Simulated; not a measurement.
`C#C[O][SbH2]` + `[NH2][SnH3]` → `C#C[NH][SnH3]` + `[OH][SbH2]`  (substitution at a C–O bond)

Program: an electronic-structure code. Geometries: PBE0-D4/def2-TZVP. ΔE: electronic, gas phase. CCSD(T)/CBS adds triple-zeta CCSD(T) − MP2 to the extrapolated MP2 energy (def2 sets, frozen cores). def2 core potentials past Kr. For Sb, Sn outer-core shells are correlated without core-valence functions, which leaves a few kJ/mol of doubt a bond.

`C#C[O][SbH2]`:

```xyz
7

C     1.734    0.355   -0.549
C     0.910   -0.425   -0.150
O     0.045   -1.272    0.274
Sb   -1.844   -0.665    0.647
H     2.476    1.028   -0.901
H    -1.352    0.746    1.484
H    -1.970    0.232   -0.806
```

`[NH2][SnH3]`:

Z-matrix (Å, degrees):
```
Sn
N 1 2.032
H 1 1.717 2 113.4
H 1 1.704 2 105.9 3 -120.4
H 1 1.704 2 105.9 3 120.4
H 2 1.012 1 112.9 3 -61.0
H 2 1.012 1 112.9 3 60.8
```

`C#C[NH][SnH3]`:

Cartesian coordinates in Å:
```
C -1.002 -0.807 2.060
C -0.709 -0.029 1.186
N -0.384 0.771 0.171
Sn 0.739 0.063 -1.385
H -1.279 -1.477 2.836
H -0.347 1.754 0.395
H -0.203 -1.139 -2.129
H 0.987 1.432 -2.367
H 2.197 -0.568 -0.767
```

`[OH][SbH2]`:

Z-matrix (Å, degrees):
```
Sb
O 1 1.974
H 1 1.713 2 94.3
H 1 1.713 2 94.3 3 90.9
H 2 0.960 1 109.6 3 134.5
```

| species | MP2/def2-SVP energy (Eh) |
| --- | --- |
| `C#C[O][SbH2]` | -391.92842 |
| `[NH2][SnH3]` | -270.92968 |
| `C#C[NH][SnH3]` | -346.77496 |
| `[OH][SbH2]` | -316.09247 |

Q: Work out ΔE.

A: ΔE = (-346.77496) + (-316.09247) − (-391.92842) − (-270.92968) = -0.00933 Eh = -0.25 eV. CCSD(T)/CBS gives -0.34 eV.

Largest T1 diagnostic among the species: 0.015.

Leaving LDA and LC-ωPBE aside and taking each functional with its dispersion term where it has one, the values, not all of them listed here, spread over 0.07 eV, from PBE-QIDH to BLYP-D4. At CCSD(T), def2-SVP lies +0.11 eV from the extrapolated value and def2-TZVPP +0.04 eV. From BLYP to BHLYP (50 % exact exchange), in def2-TZVPP and without D4, ΔE moves by −0.05 eV.

Wall-clock times of runs on species here (5 to 9 atoms): BLYP-D4/def2-TZVPP single point (4 runs), 1 to 2.7 s each; LC-wPBE/def2-TZVPP single point (3 runs), 1.2 to 3.4 s each; PBE0-D4/def2-TZVPP single point (4 runs), 1.1 to 3.7 s each; PBE0-D4/def2-TZVP relaxation (4 runs), 8.5 to 25 s each; CCSD(T)/def2-TZVPP single point (4 runs), 12 s to 2.7 min each; PBE0-D4/def2-TZVP vibrational analysis (4 runs), 27 s to 2.9 min each. They ran on 2 threads of AMD EPYC 9B14 or Arm Neoverse V1 (where recorded). Some hosts were shared with other jobs. The program was a development build.
